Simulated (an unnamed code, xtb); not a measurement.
## Relative energy of two conformers of C2H3ClF2Zn

We compare I, `FC(F)[CH2][Zn][Cl]`, a singlet, with II, `FC(F)[CH2][Zn][Cl]`, a singlet. Both are isolated molecules in the gas phase, relaxed with PBE-D3(BJ)/def2-SVP.

I (Å):

```xyz
9

C    -1.7816   -0.0057    0.1047
C    -0.6416   -0.6887    0.8087
Cl   -2.0664   -2.3696    4.2281
F    -2.7739   -0.9195   -0.1743
F    -2.3328    0.9521    0.9270
Zn   -1.3554   -1.4825    2.4400
H    -1.5147    0.4962   -0.8551
H     0.1545    0.0460    1.0457
H    -0.2016   -1.4678    0.1536
```

II (Å):

```
atom    x (Å)    y (Å)    z (Å)
   C  -2.1791  -0.5018  -0.4146
   C  -1.5656   0.0323   0.8532
  Cl  -4.9325  -3.3733   0.3992
   F  -0.4013   0.7106   0.5989
   F  -1.2440  -1.0147   1.6991
  Zn  -3.4977  -1.8694  -0.0045
   H  -2.6152   0.3234  -1.0128
   H  -1.3723  -0.9676  -1.0202
   H  -2.2369   0.7207   1.4186
```

Q: Estimate E(II) − E(I) at the level CCSD(T)/def2-SVP + ΔMP2/def2-TZVPP.

A: Calculated at CCSD(T)/def2-SVP + ΔMP2/def2-TZVPP: E(II) − E(I) = +1.54 kcal/mol, so structure I lies lower.

The same difference at several levels:

```
                             level             geometry  E(II) − E(I) (kcal/mol)  departure from the last row (kcal/mol)  job, with rough time for the two
               PBE-D3(BJ)/def2-SVP  PBE-D3(BJ)/def2-SVP                     +1.36                                   −0.18                optimisation, 76 s
                       HF/def2-SVP  PBE-D3(BJ)/def2-SVP                     +1.91                                   +0.36           part of the CCSD(T) run
                      MP2/def2-SVP  PBE-D3(BJ)/def2-SVP                     +1.75                                   +0.21           part of the CCSD(T) run
                  CCSD(T)/def2-SVP  PBE-D3(BJ)/def2-SVP                     +1.77                                   +0.23                      single point
CCSD(T)/def2-SVP + ΔMP2/def2-TZVPP  PBE-D3(BJ)/def2-SVP                     +1.54                                                     single point, 2.1 min
```

The levels shown agree on the order. The largest departure from CCSD(T)/def2-SVP + ΔMP2/def2-TZVPP is that of HF/def2-SVP, 0.36 kcal/mol. Levels run at GFN2-xTB geometries aren't shown. The last row adds to CCSD(T) the change of the MP2 difference between the two basis sets, here −0.23 kcal/mol.

With harmonic frequencies from PBE-D3(BJ)/def2-SVP (ideal gas, rigid rotor, one conformer each, 298.15 K, 1 atm): on the last row, ΔE + ΔZPE = +1.50 kcal/mol. A mode under 50 cm⁻¹ makes harmonic enthalpies and free energies unreliable, so none is given.

The correlated steps freeze 14 core orbitals; the last core shell of Zn is correlated, in a basis made for valence electrons. Programs: unnamed code; the last row on 2 threads of AMD EPYC 7R43 64-Core Processor (Zen 3) on a shared host.
